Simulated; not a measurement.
The numbers below are computed, except where a source is named.
Species: Rn2+. Configuration: [Hg] 6p4 (the NIST ground configuration). Code: a radial shooting solver on a logarithmic mesh with Libxc functionals. Model: scalar-relativistic Kohn-Sham, PW91, spin-polarised, spherical densities, finite nucleus; open shells are filled with parallel spins first (spin-orbit coupling, left out, can overturn this in heavy ions); Fermi nuclear charge, rms radius 5.6915 fm.

Normalised radial functions P(r) = r R(r), r in bohr:

```
   r/bohr * 6p up (the largest magnitude, 0.785, reaches the edge; | marks zero)
0.0006852                             *
0.0008041                             *
0.0009436                             *
 0.001099                             *
 0.001289                             *
 0.001513                             *
 0.001775                             *
 0.002083                             *
 0.002445                             *
 0.002869                             *
 0.003367                             *
  0.00392                             *
   0.0046                             |*
 0.005398                             |*
 0.006334                             |*
 0.007433                             |*
 0.008723                             |*
  0.01024                             | *
  0.01201                             | *
  0.01398                             |  *
  0.01641                             |  *
  0.01926                             |   *
   0.0226                             |   *
  0.02652                             |   *
  0.03112                             |   *
  0.03652                             |   *
  0.04286                             |   *
   0.0499                             |  *
  0.05856                             |*
  0.06872                            *|
  0.08064                          *  |
  0.09463                        *    |
    0.111                       *     |
   0.1303                       *     |
   0.1529                         *   |
    0.178                            *|
   0.2089                             |  *
   0.2452                             |      *
   0.2877                             |        *
   0.3376                             |       *
   0.3962                             |   *
    0.465                          *  |
   0.5456                    *        |
   0.6352                *            |
   0.7454                *            |
   0.8748                    *        |
    1.027                            *|
    1.205                             |        *
    1.414                             |                 *
    1.659                             |                        *
    1.947                             |                          *
    2.266                             |                         *
     2.66                             |                    *
    3.121                             |               *
    3.663                             |         *
    4.298                             |     *
    5.044                             |  *
    5.919                             |*
    6.946                             *
    8.087                             *
     9.49                             *
    11.14                             *
    13.07                             *
```

6p up: eigenvalue -25.673 eV, 4 radial nodes at r = 0.0650, 0.186, 0.436, 1.04 bohr, <r> = 2.24 bohr, 90 % of the charge inside 3.23 bohr.

Time and hardware: the calculation behind this took 0.26 s on one thread (processor not recorded).
